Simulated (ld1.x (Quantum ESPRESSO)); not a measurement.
# B: TM pseudisation with PBE, scalar-relativistic reference atom.

boron, norm-conserving Troullier–Martins (Kleinman–Bylander form), made with ld1.x (Quantum ESPRESSO) 7.5 (PBE, scalar-relativistic). Core [He], reference 2s2 2p0.75 (charge +0.25). Waves: 2s (bound): rc 1.60 bohr; 2p (bound): rc 2.50 bohr. Local part: all-electron potential smoothed inside 1.50 bohr (lloc = -1). Core correction: none.

All-electron outer shells of the reference configuration (PBE, scalar-relativistic, ld1.x):

| shell | level (eV) | outermost node (bohr) | outermost maximum (bohr) |
| --- | --- | --- | --- |
| 1s | -183.33 | – | 0.21 |
| 2s | -11.69 | 0.46 | 1.50 |
| 2p | -5.74 | – | 1.53 |

Calculated quality:

```
Cutoffs needed           : 18 Ry and 45 Ry (the cutoffs (Ry, on a coarse ladder) from which the occupation-weighted sum of valence levels, in a spherical-Bessel basis at the reference potential, stays within 10 and 1 mRy of its value at 400 Ry)
Ghost test               : no extra level below or beside the all-electron valence levels (s, p, d, f tested) (spherical-Bessel basis up to 400 Ry, 20 bohr box)
Largest excitation error : +143 meV (all-electron minus pseudo) for 2s1 2p0, out of 7 test configurations
```

Generation and tests took about 0.63 s on one core of a shared server CPU.
